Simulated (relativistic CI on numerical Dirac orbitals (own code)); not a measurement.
These numbers are calculated, not measured: Dirac-Coulomb-Breit CI, KLI orbitals optimised for each configuration, model QED (radiative potential, 1s self-energy scaled to tabulated hydrogen-like ionisation energies up to Z = 110 and extrapolated), unscaled Slater integrals (own radial code, finite nucleus).

The strongest absorption lines from the ground level of an ion, among the configurations computed and to levels below about 3940 eV (vacuum wavelength in Å, gf): 4.3184 (0.12), 6.3950 (1), 9.8048 (2.1), 24.333 (1.6), 40.918 (0.047).

(1) Which ion is it?
A. Cn74+
B. Og82+
C. Sg70+
D. Cn76+

Results:

(1) D. Cn76+ has 36 electrons and the ground level 4s2 4p6 1S_0; the strongest line goes to 4s2 4p5 4d 3D°_1. The pattern of lines fixes the number of electrons, and along that sequence the line energies rise steadily with the charge (about as its square where n changes within one kind of shell, about linearly where n is kept but much faster in heavy ions where fine structure, which grows about as Z⁴, sets the gap, and irregularly where shells cross), which fixes Z. Configurations outside the model, such as inner-shell arrays, can give stronger lines. At this charge energies of transitions that change n are usually good to better than 1 %, and those within a shell (Δn = 0) to a few per cent.

LS names give the leading component of a level, which can be under half, so a name can repeat, a term be missing and a line seem to break the LS rules.

Cost: the run behind this took 2.6 s on one thread of AMD EPYC 7R43 (Zen 3). The host was shared with other jobs.
